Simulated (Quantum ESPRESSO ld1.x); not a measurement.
Question: These are the eigenvalues of the occupied orbitals of an atom or ion with whole-number occupations (eV). Method: Dirac Kohn-Sham, BLYP, spin-unpolarised, spherical densities, point nucleus; computed with ld1.x of Quantum ESPRESSO 7.5.

1s1/2: -94128.0
2s1/2: -17790.3
2p1/2: -17138.1
2p3/2: -14679.5
3s1/2: -5061.85
3p1/2: -4768.34
3p3/2: -4213.04
3d3/2: -3736.17
3d5/2: -3618.82
4s1/2: -1873.75
4p1/2: -1744.85
4p3/2: -1594.93
4d3/2: -1386.33
4d5/2: -1356.84
4f5/2: -1090.14
4f7/2: -1082.34

Which element is it, and in what charge state? The configuration may be excited. Open shells, if any, are shared by 2j + 1.

Answer: Z = 84, polonium, charge +30: Po30+ in [Kr] 4d10 4f8. The list shows which subshells hold electrons but not how many an open one holds; the 1s level, -3459.1 hartree, gives Z - s = 83.2 by -(Z - s)^2/2, which with screening and relativity narrows Z to a few neighbours, and the depths of the outer levels then fix element, charge and occupations together.

The run behind this took 2 s on one thread (processor not recorded).
